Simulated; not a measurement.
Results of a calculation; reference values are marked as such.
The mendelevium ion Md2+, configuration [Hg] 5f13 6p4 6f2 (not the ground configuration).

Code: a radial shooting solver on a logarithmic mesh with Libxc functionals. Model: non-relativistic Kohn-Sham, LDA (Slater exchange, Perdew-Wang correlation), spin-unpolarised, spherical densities, point nucleus; relativity is left out, which matters for an element this heavy.

Energy parts (eV):
total: -871346.99
kinetic: 871129.73
electron-nucleus: -2065907.83
Hartree: 336927.84
exchange-correlation: -13496.73

Orbitals (lengths in bohr, moments of r in powers of bohr; <r^-3> diverges for s and p1/2; r(max) is where P^2 peaks):
orbital  occ.  eigenvalue (eV)    r(max)  <r^-3>   <1/r>
1s          2        -121904.4  0.009943       -   100.4
2s          2        -21565.92   0.05365       -   23.91
2p          6        -20937.36   0.04146   37650   23.96
3s          2        -5615.690    0.1442       -   9.492
3p          6        -5300.563    0.1348    8698   9.465
3d         10        -4709.758    0.1046    1600   9.430
4s          2        -1498.397    0.3107       -   4.378
4p          6        -1347.913    0.3065    2351   4.310
4d         10        -1065.401    0.2927   402.5   4.175
4f         14        -669.5948    0.2434   109.2   3.972
5s          2        -345.6976    0.6227       -   2.095
5p          6        -283.8984    0.6369   608.0   2.006
5d         10        -173.7849    0.6710   88.87   1.808
5f         13         -42.9610    0.7741   14.11   1.349
6s          2         -66.6416     1.333       -  0.8811
6p          4         -49.1401     1.450   93.76  0.7883
6d          0         -23.6617     1.844   8.203  0.5791
6f          2          -7.4623     4.145  0.3364  0.2551
7s          0         -18.8673     3.082       -  0.3762

The highest occupied level is 6f at -7.462 eV. The configuration is held as typed, so some empty levels lie below it. Virial ratio -V/T = 2.00025. Summed over all electrons, <r^2> = 96.04 bohr^2, which gives a Langevin (diamagnetic) susceptibility term of -76.1 x 10^-6 cm^3/mol. The electron density at the nucleus is 7.451e+05 e/bohr^3. The density falls to 0.001 e/bohr^3 at r = 5.46 bohr.

Timing: the calculation behind this needed 0.15 s of wall time on one thread (processor not recorded).
